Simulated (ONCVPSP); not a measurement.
# osmium (Os) ONCV: all-electron and pseudo phase curves

| Item | Value |
| --- | --- |
| Element | Os |
| Generator | ONCVPSP 4.0.1 |
| Type | optimised norm-conserving Vanderbilt (ONCV) |
| Functional | BLYP |
| Relativity | fully relativistic |
| Frozen core | [Kr] 4d10 |
| Valence charge | 30 |
| Reference configuration | 4f14 5s2 5p6 5d6 6s1.5 (charge +0.5) |
| Partial waves | 5s+6s: rc 1.55 bohr, ncon 4, nbas 7, qcut 9 1/bohr, 2 projectors; 5p: rc 1.10 bohr, ncon 3, nbas 7, qcut 6.1 1/bohr, 1 projector; 5d: rc 1.45 bohr, ncon 4, nbas 7, qcut 6.6 1/bohr, 1 projector; 4f: rc 0.95 bohr, ncon 5, nbas 10, qcut 15.6 1/bohr, 2 projectors, debl 3.8 Ha |
| Local potential | polynomial inside 0.80 bohr (lpopt 5, dvloc0 0 Ha) |
| Core correction | Teter function, fcfact 3.75, rcfact 1.25 |

Open shells are filled in proportion to 2j + 1.

The phase is arctan(r·R′/R) of the radial function R(r), unwrapped; energies in Ha, scanned from -5 to 5 Ha. A pole is an energy at which the radial function vanishes at the test radius. The pseudo phase is shifted by a multiple of π to meet the all-electron one at the reference energy, and phase errors are pseudo minus all-electron; the curves can meet again beyond the range given. Levels narrower than the energy grid can be missing from the lists of poles.

Task: For each channel, where are the poles, and over which energies does the pseudopotential scatter like the atom?

Result:

```json
{"channel": "s", "radius (bohr)": "1.57", "reference energy (Ha)": "-0.35", "poles, all-electron": "-2.88", "poles, pseudo": "-2.88", "unbroken range about the reference energy with phases within 0.05 rad": "the whole range", "phase error 1 Ha above the reference energy (rad)": "-0.000"}
{"channel": "p3/2", "radius (bohr)": "1.12", "reference energy (Ha)": "-1.88", "poles, all-electron": "4.87", "poles, pseudo": "-2.47", "unbroken range about the reference energy with phases within 0.05 rad": "above -2.3", "phase error 1 Ha above the reference energy (rad)": "+0.010"}
{"channel": "p1/2", "radius (bohr)": "1.12", "reference energy (Ha)": "-2.33", "poles, all-electron": "3.14", "poles, pseudo": "-1.02, 4.25", "unbroken range about the reference energy with phases within 0.05 rad": "-4.0 to -1.3", "phase error 1 Ha above the reference energy (rad)": "-0.039"}
{"channel": "d5/2", "radius (bohr)": "1.47", "reference energy (Ha)": "-0.35", "poles, all-electron": "2.72", "poles, pseudo": "2.29", "unbroken range about the reference energy with phases within 0.05 rad": "below 2.6", "phase error 1 Ha above the reference energy (rad)": "-0.006"}
{"channel": "d3/2", "radius (bohr)": "1.47", "reference energy (Ha)": "-0.39", "poles, all-electron": "2.50", "poles, pseudo": "2.18", "unbroken range about the reference energy with phases within 0.05 rad": "below 2.7", "phase error 1 Ha above the reference energy (rad)": "-0.005"}
{"channel": "f7/2", "radius (bohr)": "0.96", "reference energy (Ha)": "-1.99", "poles, all-electron": "-0.96", "poles, pseudo": "-0.96", "unbroken range about the reference energy with phases within 0.05 rad": "the whole range", "phase error 1 Ha above the reference energy (rad)": "+0.000"}
{"channel": "f5/2", "radius (bohr)": "0.96", "reference energy (Ha)": "-2.10", "poles, all-electron": "-1.11", "poles, pseudo": "-1.11", "unbroken range about the reference energy with phases within 0.05 rad": "the whole range", "phase error 1 Ha above the reference energy (rad)": "+0.000"}
```

Note: ghosts flagged at negative energy: s at -319.0 eV, p3/2 at -67.2 eV, p1/2 at -25.3 eV; no localised positive-energy state flagged. A true bound ghost makes a file unfit for plane-wave use.

Phases in the d3/2 channel:

| E (Ha) | all-electron | pseudo |
| --- | --- | --- |
| -4.96 | 1.245 | 1.241 |
| -4.48 | 1.214 | 1.210 |
| -4.00 | 1.174 | 1.169 |
| -3.52 | 1.121 | 1.115 |
| -3.04 | 1.044 | 1.037 |
| -2.56 | 0.928 | 0.919 |
| -2.08 | 0.734 | 0.722 |
| -1.60 | 0.385 | 0.373 |
| -1.12 | -0.174 | -0.182 |
| -0.64 | -0.722 | -0.723 |
| -0.16 | -1.057 | -1.058 |
| 0.32 | -1.246 | -1.249 |
| 0.80 | -1.363 | -1.369 |
| 1.28 | -1.442 | -1.453 |
| 1.76 | -1.501 | -1.519 |
| 2.24 | -1.548 | -1.578 |
| 2.72 | -1.589 | -1.638 |
| 3.20 | -1.626 | -1.713 |
| 3.68 | -1.662 | -1.839 |
| 4.16 | -1.701 | -2.207 |
| 4.64 | -1.744 | -3.775 |

The ONCVPSP run behind this needed 7.2 s on one thread (processor not recorded).
